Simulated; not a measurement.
The numbers below are computed, except where a source is named.
Neutral thorium, 90 electrons, occupied as [Rn] 6d1 7s2 5f1 (not the ground configuration).

Level of theory: scalar-relativistic Kohn-Sham, SCAN, spin-polarised, spherical densities, finite nucleus; open shells are filled with parallel spins first (spin-orbit coupling, left out, can overturn this in heavy ions); meta-GGA in the generalised Kohn-Sham scheme; Fermi nuclear charge, rms radius 5.7848 fm (a radial shooting solver on a logarithmic mesh with Libxc functionals).

Energy parts (eV):
part                       energy
total                  -719400.78
kinetic                 837684.86
electron-nucleus      -1813736.72
Hartree                 269035.90
exchange-correlation    -12384.83

Orbitals (lengths in bohr, moments of r in powers of bohr; <r^-3> diverges for s and p1/2; r(90%) holds 90 % of the orbital's charge):
1s up: occ. 1; eigenvalue (eV) -110027.7; r(90%) 0.0261; <r> 0.01410; <r^2> 0.0002786
1s down: occ. 1; eigenvalue (eV) -110027.7; r(90%) 0.0261; <r> 0.01410; <r^2> 0.0002786
2s up: occ. 1; eigenvalue (eV) -20435.75; r(90%) 0.0924; <r> 0.05920; <r^2> 0.004170
2s down: occ. 1; eigenvalue (eV) -20435.73; r(90%) 0.0924; <r> 0.05920; <r^2> 0.004170
2p up: occ. 3; eigenvalue (eV) -17107.29; <r^-3> 43310; r(90%) 0.0897; <r> 0.05486; <r^2> 0.003689
2p down: occ. 3; eigenvalue (eV) -17107.28; <r^-3> 43310; r(90%) 0.0897; <r> 0.05486; <r^2> 0.003689
3s up: occ. 1; eigenvalue (eV) -5134.251; r(90%) 0.224; <r> 0.1526; <r^2> 0.02669
3s down: occ. 1; eigenvalue (eV) -5134.188; r(90%) 0.224; <r> 0.1526; <r^2> 0.02669
3p up: occ. 3; eigenvalue (eV) -4200.642; <r^-3> 10420; r(90%) 0.234; <r> 0.1564; <r^2> 0.02841
3p down: occ. 3; eigenvalue (eV) -4200.572; <r^-3> 10420; r(90%) 0.234; <r> 0.1564; <r^2> 0.02841
3d up: occ. 5; eigenvalue (eV) -3358.586; <r^-3> 1178; r(90%) 0.220; <r> 0.1423; <r^2> 0.02367
3d down: occ. 5; eigenvalue (eV) -3358.522; <r^-3> 1178; r(90%) 0.220; <r> 0.1423; <r^2> 0.02367
4s up: occ. 1; eigenvalue (eV) -1295.644; r(90%) 0.474; <r> 0.3316; <r^2> 0.1240
4s down: occ. 1; eigenvalue (eV) -1295.581; r(90%) 0.474; <r> 0.3316; <r^2> 0.1240
4p up: occ. 3; eigenvalue (eV) -989.1473; <r^-3> 2705; r(90%) 0.514; <r> 0.3561; <r^2> 0.1439
4p down: occ. 3; eigenvalue (eV) -989.0877; <r^-3> 2705; r(90%) 0.514; <r> 0.3561; <r^2> 0.1439
4d up: occ. 5; eigenvalue (eV) -669.1646; <r^-3> 277.8; r(90%) 0.549; <r> 0.3705; <r^2> 0.1580
4d down: occ. 5; eigenvalue (eV) -669.0917; <r^-3> 277.8; r(90%) 0.549; <r> 0.3705; <r^2> 0.1580
4f up: occ. 7; eigenvalue (eV) -327.8450; <r^-3> 61.10; r(90%) 0.576; <r> 0.3704; <r^2> 0.1611
4f down: occ. 7; eigenvalue (eV) -327.7365; <r^-3> 61.10; r(90%) 0.576; <r> 0.3703; <r^2> 0.1611
5s up: occ. 1; eigenvalue (eV) -282.5553; r(90%) 0.986; <r> 0.6991; <r^2> 0.5459
5s down: occ. 1; eigenvalue (eV) -282.3882; r(90%) 0.986; <r> 0.6989; <r^2> 0.5455
5p up: occ. 3; eigenvalue (eV) -189.5689; <r^-3> 611.3; r(90%) 1.12; <r> 0.7860; <r^2> 0.6931
5p down: occ. 3; eigenvalue (eV) -189.2902; <r^-3> 612.4; r(90%) 1.12; <r> 0.7855; <r^2> 0.6922
5d up: occ. 5; eigenvalue (eV) -88.4231; <r^-3> 50.43; r(90%) 1.36; <r> 0.9326; <r^2> 0.9882
5d down: occ. 5; eigenvalue (eV) -87.8749; <r^-3> 50.67; r(90%) 1.36; <r> 0.9318; <r^2> 0.9876
6s down: occ. 1; eigenvalue (eV) -43.8068; r(90%) 2.22; <r> 1.562; <r^2> 2.725
6s up: occ. 1; eigenvalue (eV) -43.7493; r(90%) 2.21; <r> 1.553; <r^2> 2.698
6p up: occ. 3; eigenvalue (eV) -21.7674; <r^-3> 94.92; r(90%) 2.82; <r> 1.937; <r^2> 4.243
6p down: occ. 3; eigenvalue (eV) -21.6092; <r^-3> 97.46; r(90%) 2.75; <r> 1.908; <r^2> 4.104
7s up: occ. 1; eigenvalue (eV) -4.8160; r(90%) 5.84; <r> 4.012; <r^2> 18.15
7s down: occ. 1; eigenvalue (eV) -3.7720; r(90%) 6.50; <r> 4.451; <r^2> 22.33
6d up: occ. 1; eigenvalue (eV) -2.7578; <r^-3> 3.286; r(90%) 5.13; <r> 3.291; <r^2> 12.79
5f up: occ. 1; eigenvalue (eV) -1.3943; <r^-3> 3.818; r(90%) 3.00; <r> 1.775; <r^2> 4.157

The highest occupied level is 5f up at -1.394 eV. The density falls to 0.001 e/bohr^3 at r = 5.47 bohr. Spin moment in Bohr magnetons: 2. Summed over all electrons, <r^2> = 108.5 bohr^2, which gives a Langevin (diamagnetic) susceptibility term of -85.9 x 10^-6 cm^3/mol. The spin density at the nucleus is 66.75 e/bohr^3 (1s 0.23, 2s -0.26, 3s -1.58, 4s 1.50, 5s -3.10, 6s 25.58, 7s 44.39). The electron density at the nucleus is 5.726e+06 e/bohr^3 (large components only).

Empty levels of this run are not shown, since the potential may be unsettled where no density lies.

The run behind this took 0.47 s on one thread (processor not recorded).
